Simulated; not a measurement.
The tin ion Sn+, 49 electrons, occupied as [Kr] 4d10 5s2 5d1 (not the ground configuration). Calculated with a radial shooting solver on a logarithmic mesh with Libxc functionals: Dirac Kohn-Sham, XLYP, spin-unpolarised, spherical densities, finite nucleus; open shells are shared between the two j in proportion to 2j + 1; Fermi nuclear charge, rms radius 4.6519 fm.

Spin-orbit splittings of the eigenvalues, e(l+1/2) - e(l-1/2), with zeta = 2 splitting/(2l+1) and mean radii in bohr:

[
 {"shell": "2p", "occ.": "6", "splitting (eV)": "230.8", "zeta (eV)": "153.9", "<r> j=l-1/2": "0.1058", "<r> j=l+1/2": "0.1112"},
 {"shell": "3p", "occ.": "6", "splitting (eV)": "42.13", "zeta (eV)": "28.09", "<r> j=l-1/2": "0.3299", "<r> j=l+1/2": "0.3411"},
 {"shell": "3d", "occ.": "10", "splitting (eV)": "8.698", "zeta (eV)": "3.479", "<r> j=l-1/2": "0.3125", "<r> j=l+1/2": "0.3161"},
 {"shell": "4p", "occ.": "6", "splitting (eV)": "7.600", "zeta (eV)": "5.067", "<r> j=l-1/2": "0.8652", "<r> j=l+1/2": "0.8950"},
 {"shell": "4d", "occ.": "10", "splitting (eV)": "1.050", "zeta (eV)": "0.4200", "<r> j=l-1/2": "1.086", "<r> j=l+1/2": "1.100"},
 {"shell": "5d", "occ.": "1", "splitting (eV)": "0.03613", "zeta (eV)": "0.01445", "<r> j=l-1/2": "4.937", "<r> j=l+1/2": "4.979"}
]

Cost: the calculation behind this took 0.14 s of wall time on one thread of AMD EPYC 7R43. The host was shared with other jobs.
